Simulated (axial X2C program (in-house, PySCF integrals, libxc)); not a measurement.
**Testing model relations on AtSe**

A bond curve at the r2SCAN level, two-component, was computed with an in-house all-electron X2C program for linear molecules (integrals from PySCF) (basis At dyall-cv3z [12s14p10d5f1g], Se dyall-cv3z [8s9p6d4f1g] (cores contracted in-house)) for the state Ω = 3/2 (⟨Sz⟩ = 0.51, ⟨Lz⟩ = 0.99 at r2SCAN). Its fit gives Re = 2.5542 Å, ωe = 235.3 cm⁻¹, ωexe = 0.555 cm⁻¹ and αe = 1.314e-04 cm⁻¹; the masses are 209.9871 and 79.9165 u. Two-component means X2C with spin–orbit coupling and atomic mean-field Coulomb and Gaunt terms.

Find the reduced mass, Be and the force constant.

From the r2SCAN values: μ = 57.8863 u. Be = 16.8576/(μ Re²) = 0.04464 cm⁻¹. k = 5.8918×10⁻⁷ μ ωe² = 1.89 mdyn/Å.

Estimate the centrifugal constant by the Kratzer relation.

D = 4Be³/ωe² = 6.43e-09 cm⁻¹.

Where do the fundamental and the first overtone lie?

ν(1←0) = ωe − 2ωexe = 234.2 cm⁻¹; ν(2←0) = 2ωe − 6ωexe = 467.3 cm⁻¹.

The dipole moment p changes by 0.33 D/Å at Re. What harmonic infrared intensity follows?

I = 42.256 × (dp/dR)²/μ = 0.079 km/mol.

A Morse curve ties αe to the other constants (Pekeris). How well does that hold?

αe(Morse) = 6Be²/ωe × (√(ωexe/Be) − 1) = 1.284e-04 cm⁻¹; the r2SCAN curve gives 1.314e-04 cm⁻¹, a ratio of 0.98.

One determinant describes the state; a PBE0 search over occupations chose it and may have missed a lower one. Density functionals use the spin component along the axis (collinear). Without a current term, density functionals place determinants with orbital angular momentum somewhat too high. PBE0 can misorder states that lie within some tenths of an eV, so this need not be the ground state of the molecule. The nearest other 2c determinant of the search, Ω = 1/2, lies 0.54 eV up at the distance of the search.

Timing: the calculation behind this (2 atoms in its input) needed 5.7 s (wall time) on one thread of Arm Neoverse V2. The host was shared with other jobs.
